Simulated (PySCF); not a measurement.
Several species in one continuum solvent.

All values: PBE0/pcSseg-1 (PySCF, non-relativistic), each on one gas-phase PBE0-D3(BJ)/def2-SVP geometry that isn't relaxed in the solvent. The solvent is an IEF-PCM continuum (van der Waals radii × 1.2). Specific hydrogen bonds and non-electrostatic terms are outside this model. Spin–orbit coupling is left out although an atom past zinc is present.

Question: Order them by E(solvent) − E(gas) in methanol (ε = 32.61), most negative first (kcal/mol).
A. `[O:1]=[C:2]=[CH:3][OH:4]` with C2–C3–O4–H -106°
B. `[CH2:1]=[CH:2][GeH:3]1[CH2:4][CH2:5][CH2:6]1` with C1–C2–Ge3–C4 135°, C2–Ge3–C4–C5 133°, Ge3–C4–C5–C6 -22°, C4–C5–C6–Ge3 22°, C2–Ge3–C6–C5 -133°
C. `[O:1]=[C:2]([OH:3])[GeH:4]1[CH2:5][CH2:6][CH2:7]1` with O1–C2–O3–H 0°, O1–C2–Ge4–C5 39°, C2–Ge4–C5–C6 -87°, Ge4–C5–C6–C7 -23°, C5–C6–C7–Ge4 23°, C2–Ge4–C7–C6 87°
D. `O=C1C=CC=CC1=O` (o-benzoquinone)

Answer: D (-8.7), C (-5.6), A (-5.2), B (-1.5).

```tsv
SMILES	charge	ΔE (kcal/mol)	polarisation term (kcal/mol)	HOMO shift (eV)	dipole gas (D)	dipole solvent (D)	atoms
O=C1C=CC=CC1=O	0	-8.7	-10.9	-0.12	5.45	7.35	12
O=[C](O)[GeH]1[CH2]C[CH2]1	0	-5.6	-6.2	-0.02	1.18	1.67	15
O=C=CO	0	-5.2	-5.9	+0.10	2.17	2.66	6
C=[CH][GeH]1[CH2]C[CH2]1	0	-1.5	-1.6	+0.05	0.48	0.62	16
```

The polarisation term is half the interaction of the solute with the induced surface charges.

Run times: 8 timed runs behind this (PBE0/pcSseg-1 NMR shielding; inputs of 6 to 16 atoms) needed 2.3 to 26 s of wall time each (median 19 s), on one thread of Arm Neoverse V1 (where recorded). Some hosts were shared with other jobs.
